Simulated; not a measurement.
Sb XIV, 38 electrons, occupied as [Ar] 3d10 4s2 4p(1/2: 1, 3/2: 4) 4d(3/2: 3, 5/2: 0) (not the ground configuration). All-electron calculation, Dirac Kohn-Sham, BLYP, spin-unpolarised, spherical densities, finite nucleus; Fermi nuclear charge, rms radius 4.6802 fm. Program: a radial shooting solver on a logarithmic mesh with Libxc functionals.

Radial electron density D(r) = 4 pi r^2 rho(r):

r (bohr)  D(r) (e/bohr)
0.002081          5.938
0.002365          7.315
0.002688          8.976
0.003055          10.97
0.003444          13.17
0.003914          15.92
0.004449          19.11
0.005016          22.54
0.005701          26.66
0.006479          31.24
0.007364          36.21
0.008303          41.14
0.009437          46.52
0.01073           51.83
0.01219           56.77
0.01374           60.80
0.01562           64.13
0.01775           66.21
0.02018           66.85
0.02275           66.14
0.02586           64.24
0.02939           61.68
0.03314           59.38
0.03766           57.92
0.0428            58.35
0.04865           61.20
0.05485           66.00
0.06234           72.57
0.07085           79.06
0.08053           83.49
0.0908            84.24
0.1032            80.76
0.1173            73.75
0.1322            66.10
0.1503            59.79
0.1708            57.81
0.1942            60.54
0.2189            65.36
0.2488            69.07
0.2828            67.59
0.3214            59.53
0.3624            47.71
0.4118            34.49
0.4681            24.60
0.532             19.78
0.5998            18.82
0.6817            18.86
0.7748            17.53
0.8736            14.38
0.9929            9.868
1.128             5.640
1.283             2.656
1.446             1.089
1.644            0.3414
1.868           0.08481
2.123           0.01614
2.394          0.002553
2.721         0.0002549

D(r) has 4 maxima, at r = 0.0200, 0.0872, 0.257, 0.660 bohr, and minima at 0.0392, 0.168, 0.600 bohr, inside which lie 2.03, 11.13, 29.59 electrons.

Cost: the run behind this took 0.07 s (wall time) on one thread (processor not recorded).
